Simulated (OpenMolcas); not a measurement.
An OpenMolcas run meant for Cm6+ (ANO-RCC-VDZ, DKH4; inactive shells 1s 2s 2p 3s 3p 3d 4s 4p 4d 4f 5s 5p 5d 6s 6p; intended active space 4 electrons in 7 orbitals (5f)). One step of its input:

```
&CASPT2
Multistate=30 1 2 3 4 5 6 7 8 9 10 11 12 13 14 15 16 17 18 19 20 21 22
23 24 25 26 27 28 29 30
Frozen=20 19
IPEA=0.25
Imaginary=2.0
MaxIter=60
WThr=0.0 0.3 0.05
PrWF=0.5
NoMix
```

The run finished. Its levels beside those of a sound run (SS-CASPT2, IPEA 0.25 Eh, imaginary shift 0.1 Eh (closed shells correlated: 6s 6p)), in cm⁻¹ above each run's lowest level:

| Level | This run | Usual run |
| --- | --- | --- |
| 5f⁴ ⁵I₄ | 0.0 | 0.0 |
| 5f⁴ ⁵I₅ | 6927 | 6955 |
| 5f⁴ ⁵I₆ | 13450 | 13498 |
| 5f⁴ ⁵F₁ | 17762 | 17185 |
| 5f⁴ ⁵I₇ [70 %] | 18233 | 18266 |
| 5f⁴ ⁵F₂ [64 %] | 20063 | 19467 |

Task: Which setting is unsound, and how much does it matter here?

Result: The level shift is far above the usual 0.1 to 0.3 hartree and damps the second-order energy. Against the sound run the excited levels shown move by 260 cm-1 on average and by 600 cm-1 at most.

Term energies are means over components that CASPT2 splits; among the terms shown or strongly mixed into the levels shown the widest spread is 210 cm-1 (5f⁴ ⁵F, the sound run). High states are left out of the spin-orbit mixing, so the order of close 5f levels may be wrong. The basis is small and was not contracted for so high a charge. Only configurations of the active space appear.

A share in square brackets marks a mixed level and gives the weight of the term that names it, the lowest over the columns.

Of two timed runs behind this, the shorter needed 49 s of wall time and the longer 50 s, on one thread (processor not recorded). Launch command: `OMP_NUM_THREADS=1 MOLCAS_MEM=2252 MOLCAS_PROJECT=a pymolcas a.inp > a.log`.
